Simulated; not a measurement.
Reactions of C₂H₉NSi₂, SMILES `C=C[SiH2]N[SiH3]`.

Calculated with an electronic-structure code (gas phase, PBE0-D4/def2-TZVP geometries, no zero-point term in ΔE). CBS: MP2 limit from def2 TZ/QZ plus the TZ coupled-cluster correction, frozen cores. This one scheme is used for every species. Functionals use def2-TZVPP. def2 core potentials past Kr. For Br, Ge, Sn outer-core shells are correlated without core-valence functions, which leaves a few kJ/mol of doubt a bond. Scalar relativity is left out up to krypton. One conformer a species, not always the lowest.

```json
{"reaction": "`C=C[SiH2]N[SiH3]` + `[AlH2][Cl]` → `[SiH3][AlH][Cl]` + `C=C[SiH2]N`", "CCSD(T)/CBS(def2) (kJ/mol)": "?"}
{"reaction": "`C=C[SiH2]N[SiH3]` + `C=NC=N` → `C=N/C=N/[SiH3]` + `C=C[SiH2]N`", "CCSD(T)/CBS(def2) (kJ/mol)": "20"}
{"reaction": "`C=C[SiH2]N[SiH3]` + `[OH][Al]([OH])[Cl]` → `[SiH3]N[SiH2]Cl` + `C=[CH][Al]([OH])[OH]`", "CCSD(T)/CBS(def2) (kJ/mol)": "?"}
{"reaction": "`C=C[SiH2]N[SiH3]` + `[SnH4]` → `C=C[SiH2][SnH3]` + `N[SiH3]`", "CCSD(T)/CBS(def2) (kJ/mol)": "?"}
{"reaction": "`C=C[SiH2]N[SiH3]` + `[SiH3][SiH2]S` → `C=C[SiH2][SiH2]S` + `[SiH3]N[SiH3]`", "CCSD(T)/CBS(def2) (kJ/mol)": "5"}
{"reaction": "`C=C[SiH2]N[SiH3]` + `C[SiH](O)[GeH2][OH]` → `C=C[SiH2]N[SiH2]O` + `C[SiH2][GeH2][OH]`", "CCSD(T)/CBS(def2) (kJ/mol)": "-22"}
{"reaction": "`C=C[SiH2]N[SiH3]` + `[SiH3]Br` → `[SiH3]N[SiH2]Br` + `C=C[SiH3]`", "CCSD(T)/CBS(def2) (kJ/mol)": "-10"}
{"reaction": "`C=C[SiH2]N[SiH3]` + `[SH][GeH3]` → `C=C[SiH2][S][GeH3]` + `N[SiH3]`", "CCSD(T)/CBS(def2) (kJ/mol)": "-9"}
{"reaction": "`C=C[SiH2]N[SiH3]` + `C=[N][SnH2][CH3]` → `C=N[SiH2]N[SiH3]` + `C=[CH][SnH2][CH3]`", "CCSD(T)/CBS(def2) (kJ/mol)": "-29"}
{"reaction": "`C=C[SiH2]N[SiH3]` + `O[SiH2]F` → `C=C[SiH2]O[SiH2]F` + `N[SiH3]`", "CCSD(T)/CBS(def2) (kJ/mol)": "-47"}
```

Question: Fill in the missing values. (Estimate.)

Answer: Computed: `C=C[SiH2]N[SiH3]` + `[AlH2][Cl]` → `[SiH3][AlH][Cl]` + `C=C[SiH2]N`: +50.1 kJ/mol; `C=C[SiH2]N[SiH3]` + `[OH][Al]([OH])[Cl]` → `[SiH3]N[SiH2]Cl` + `C=[CH][Al]([OH])[OH]`: +48.3 kJ/mol; `C=C[SiH2]N[SiH3]` + `[SnH4]` → `C=C[SiH2][SnH3]` + `N[SiH3]`: +31.7 kJ/mol.

Largest T1 diagnostic: 0.015, for `C=N/C=N/[SiH3]`.

Wall-clock times of runs on species here (4 to 15 atoms): PBE0-D4/def2-TZVPP single point (28 runs), 0.5 to 11 s each on 2 to 4 threads, plus one NVIDIA H100 GPU for 4 of the runs; PBE0-D4/def2-TZVP vibrational analysis (21 runs), 2.9 s to 5.6 min each on 2 to 4 threads, plus one NVIDIA H100 GPU for 2 of the runs. They ran on various AMD EPYC, Arm Neoverse and Intel Xeon processors (where recorded). Some hosts and some GPUs were shared, so the times are rough. The program was a development build.
